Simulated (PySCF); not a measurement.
## Dipole moment and polarisability across levels of theory

Compound: C3H8OSi.
Bonds: C1–C2 (double), C2–C3, C2–O4, O4–Si5. Hydrogens: H6, H7 on C1; H8, H9, H10 on C3; H11, H12, H13 on Si5.

PySCF, dipoles from the SCF density, polarisabilities from static response with core orbitals frozen. Geometry: PBE0-D3(BJ)/def2-SVP, one conformer, isolated molecule.

Q: Compare the levels for these properties.

A: 

| level | μ (D) | α (Å³) | anisotropy (Å³) |
| --- | --- | --- | --- |
| LDA/def2-SVPD | 0.083 | 10.84 | 3.31 |
| PBE/def2-SVPD | 0.092 | 10.63 | 3.27 |
| B3LYP/def2-SVPD | 0.133 | 10.29 | 2.99 |
| PBE0/def2-SVPD | 0.120 | 10.21 | 2.96 |
| BHandHLYP/def2-SVPD | 0.175 | 9.89 | 2.75 |
| CAM-B3LYP/def2-SVPD | 0.158 | 10.13 | 2.86 |
| wB97X-D/def2-SVPD | 0.125 | 10.15 | 2.82 |
| LC-wPBE/def2-SVPD | 0.164 | 9.92 | 2.77 |
| HF/def2-SVPD | 0.193 | 9.52 | 2.51 |
| PBE0/6-31G* | 0.156 | 8.08 | 3.36 |
| PBE0/6-31+G* | 0.140 | 9.34 | 2.66 |
| PBE0/def2-SVP | 0.097 | 8.69 | 3.12 |
| PBE0/aug-cc-pVDZ | 0.075 | 10.49 | 2.94 |
| PBE0/def2-TZVP | 0.119 | 9.79 | 3.02 |
| PBE0/def2-TZVPD | 0.128 | 10.39 | 2.97 |

The anisotropy is √(½[(α1 − α2)² + (α2 − α3)² + (α3 − α1)²]). The dipole runs from 0.08 D (PBE0/aug-cc-pVDZ) to 0.19 D (HF/def2-SVPD). No reference polarisability is at hand; against PBE0 in the largest diffuse basis at hand (def2-TZVPD) the other PBE0 rows deviate by 6-31G* -22%, 6-31+G* -10%, def2-SVP -16%, def2-SVPD -2%, aug-cc-pVDZ +1%, def2-TZVP -6%. In one basis (def2-SVPD) the functionals order the polarisability from HF (lowest) to LDA (highest), a spread of 14%. With PBE0 the polarisability is 8.85 Å³ without diffuse functions (mean of 6-31G*, def2-SVP and def2-TZVP) and 10.11 Å³ with them (mean of 6-31+G*, def2-SVPD, aug-cc-pVDZ and def2-TZVPD).

Run times: 15 timed runs behind this (inputs of 13 atoms) needed 9.2 to 54 s of wall time each (median 37 s), on one thread of Arm Neoverse V1. Of these: TDDFT PBE0/6-31G*, 9.2 s; TDDFT PBE0/6-31+G*, 12 s; TDDFT LDA/def2-SVPD, 32 s; TDDFT B3LYP/def2-SVPD, 38 s; TDDFT CAM-B3LYP/def2-SVPD, 43 s; TDDFT LC-wPBE/def2-SVPD, 54 s. Each time covers all that its run computed. The hosts were shared, so the times are rough.
